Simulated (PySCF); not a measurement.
Ga(H)3(OH2) (GaH5O), SMILES O.[GaH3] (of its parts, which are bonded in the computed structure), neutral, multiplicity 1. Atoms are numbered in the order given.

```xyz
7

Ga    -0.5114    -0.0061     0.0000
H     -0.5732    -0.8161     1.3560
H     -0.5732    -0.8161    -1.3560
H     -0.8566     1.5261     0.0000
O      1.7164     0.1214     0.0000
H      2.0628    -0.3374     0.7752
H      2.0628    -0.3374    -0.7752
```
Charge 0, spin multiplicity 1.

The structure is a stationary point at B3LYP-D3(BJ)/def2-TZVP.

Method: C-PCM-PBE0/def2-SVP (PySCF 2.14.0).

The values are the electrostatic part of the solvation free energy, E(continuum) − E(gas) at the gas-phase geometry, in a cavity of scaled van der Waals radii (PySCF's table); cavitation and dispersion terms are not included. A continuum can't describe solvent molecules that bind to the metal. In vacuum the orbital gap is 7.40 eV. The dipole moment in vacuum is 3.94 D.

| solvent | ε | ΔG(elec) (kcal/mol) | dipole (D) | gap (eV) |
|---|---|---|---|---|
| water | 78.36 | -10.1 | 4.67 | 8.06 |
| n-hexane | 1.88 | -4.5 | 4.25 | 7.74 |
| ethylethanoate | 5.99 | -8.3 | 4.54 | 7.97 |
